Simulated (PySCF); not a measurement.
Gas-phase reaction: 4 ZnCH3 + 2 C4H10 (isobutane) = 4 ZnH2 + 3 C4H8 (1-butene)

Computed with PySCF and rigid-rotor harmonic-oscillator thermochemistry at 1 bar. S°(298 K) at PBE0/def2-TZVP differs from the NASA 1993 table for C4H8 (1-butene) (-15 J/mol/K); whether the harmonic model or the table's entry is off was not settled. † marks an energy on the PBE0/def2-TZVP geometry and frequencies. MP2 and CCSD(T) freeze the core. Open shells (unrestricted): ZnCH3 (multiplicity 2); the rest are closed-shell singlets. B3LYP is the form with VWN-RPA correlation. Zn: all electrons, no relativistic terms. ZnCH3, ZnH2: computed as isolated molecules; such fragments, hydroxides, amides, oligomers or adducts are transient or little studied in the gas. MP2 isn't extrapolated to the basis-set limit; its ΔH°(298 K) is 48.7 kJ in def2-SVP and 48.2 kJ in def2-TZVPP. CCSD(T) isn't extrapolated to the basis-set limit. The harmonic model lacks anharmonicity and excited electronic states, which grow with temperature; levels with a mode under 35 cm⁻¹ are left out. Internal rotation in C4H10 (isobutane), C4H8 (1-butene) is treated as a harmonic vibration of one conformer, which makes the entropy rough.

ΔH° and ΔS° at 298 K: B3LYP/def2-TZVP† 34 kJ, 78 J/K; CCSD(T)/def2-SVP† 28 kJ, 78 J/K; HF/def2-TZVP† 131 kJ, 78 J/K; MP2/def2-SVP† 49 kJ, 78 J/K.

Question: With the heat capacities included, give log10 K (1 bar) at 500, 600, 800, 1600, 2500 K from B3LYP/def2-TZVP†, CCSD(T)/def2-SVP†, HF/def2-TZVP†, MP2/def2-SVP†.

Answer: 
```csv
T (K),B3LYP/def2-TZVP†,CCSD(T)/def2-SVP†,HF/def2-TZVP†,MP2/def2-SVP†
500,0.6,1.2,-9.6,-0.9
600,1.3,1.8,-7.2,0.0
800,2.2,2.6,-4.2,1.2
1600,3.9,4.0,0.7,3.4
2500,4.7,4.8,2.6,4.3
```
